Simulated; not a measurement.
All-electron atom: Tc4+ in [Ar] 3d10 4s2 4p5.5 4d3 5p0.5 (fractional occupations, a model configuration).

Calculated with a radial shooting solver on a logarithmic mesh with Libxc functionals: scalar-relativistic Kohn-Sham, SCAN, spin-unpolarised, spherical densities, finite nucleus; meta-GGA in the generalised Kohn-Sham scheme; Fermi nuclear charge, rms radius 4.4112 fm.

Energy parts (hartree):
| part | energy |
|---|---|
| total | -4281.86625 |
| kinetic | 4421.65719 |
| electron-nucleus | -10245.31675 |
| Hartree | 1669.10838 |
| exchange-correlation | -127.31507 |

Orbitals (lengths in bohr, moments of r in powers of bohr):
orbital  occ.  eigenvalue (hartree)     <r^2>   <1/r>
1s          2             -770.4996  0.001587   44.70
2s          2             -112.1106   0.02634   10.10
2p          6             -100.4255   0.02077   9.793
3s          2             -21.32986    0.1964   3.492
3p          6             -17.45466    0.2007   3.318
3d         10             -11.21829    0.1905   3.084
4s          2              -4.60281     1.221   1.309
4p        5.5              -3.50927     1.458   1.184
4d          3              -1.90911     2.305  0.9323
5p        0.5              -1.15092     8.524  0.4691

The highest occupied level is 5p at -31.318 eV. The density falls to 0.001 e/bohr^3 at r = 3.54 bohr.

The calculation behind this took 0.14 s on one thread (processor not recorded).
